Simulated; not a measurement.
Consider the redistribution: `F[Si]1(Cl)C[SiH2]1` + `[SH][GaH][Cl]` → `F[Si]1(S)C[SiH2]1` + `[Cl][GaH][Cl]`.

Program: an electronic-structure code. Geometries: PBE0-D4/def2-TZVP. ΔE: electronic, gas phase. CCSD(T)/CBS is the MP2 limit (def2-TZVPP, def2-QZVPP) plus CCSD(T) − MP2 in def2-TZVPP, frozen cores. Functionals use def2-TZVPP. For Ga outer-core shells are correlated without core-valence functions, which leaves a few kJ/mol of doubt a bond. Scalar relativity is left out up to krypton. One conformer a species, not always the lowest.

`F[Si]1(Cl)C[SiH2]1`:

```xyz
9

F    -1.941   -0.493    1.469
Si   -1.083    0.267    0.366
Cl   -2.313    1.540   -0.641
C     0.079   -0.756   -0.644
Si    1.137    0.480    0.416
H     0.099   -0.639   -1.726
H     0.196   -1.802   -0.358
H     1.991   -0.147    1.452
H     1.837    1.549   -0.335
```

`[SH][GaH][Cl]`:

Z-matrix (Å, degrees):
```
Ga
S 1 2.185
Cl 1 2.139 2 113.8
H 1 1.551 2 126.1 3 -180.0
H 2 1.344 1 93.3 3 180.0
```

`F[Si]1(S)C[SiH2]1`:

Z-matrix (Å, degrees):
```
Si
S 1 2.111
C 1 1.861 2 118.0
F 1 1.598 2 112.3 3 137.4
Si 1 2.233 2 120.1 3 -64.2
H 2 1.347 1 94.8 3 -66.3
H 3 1.088 1 119.3 2 4.3
H 3 1.090 1 116.9 2 143.4
H 5 1.482 1 122.4 2 -157.6
H 5 1.482 1 122.4 2 3.9
```

`[Cl][GaH][Cl]`:

Cartesian coordinates in Å:
```
Cl -1.729 0.069 -1.070
Ga 0.040 -0.156 0.091
Cl 1.318 1.545 0.128
H 0.371 -1.459 0.851
```

Q: Is it downhill or uphill in electronic energy at CCSD(T)/CBS, and by how much? (An estimate is asked.)

A: Computed: Uphill: ΔE = +10.7 kJ/mol.

Q: What do these levels give: PBE-D4, ωB97M-V, MP2/def2-TZVPP, CCSD/def2-TZVPP, MP2/def2-QZVPP, MP2/CBS(def2)? (Estimate.)

A: The calculation gave: PBE-D4 8.5, ωB97M-V 8.9, MP2/def2-TZVPP 9.4, CCSD/def2-TZVPP 9.0, MP2/def2-QZVPP 10.5, MP2/CBS(def2) 11.2 kJ/mol.

Largest T1 diagnostic among the species: 0.013.

Wall times of runs on species here (4 to 10 atoms): PBE-D4/def2-TZVPP single point (4 runs), 1.8 to 2.9 s each; B97M-V/def2-TZVPP single point (3 runs), 5.5 to 9.5 s each; MP2/def2-QZVPP single point (3 runs), 15 to 23 s each; PBE0-D4/def2-TZVP vibrational analysis (3 runs), 53 s to 2.1 min each. They ran on 2 to 4 threads of Arm Neoverse V1 or virtual AMD Turin (where recorded). Some hosts were shared, and the program was a development build.
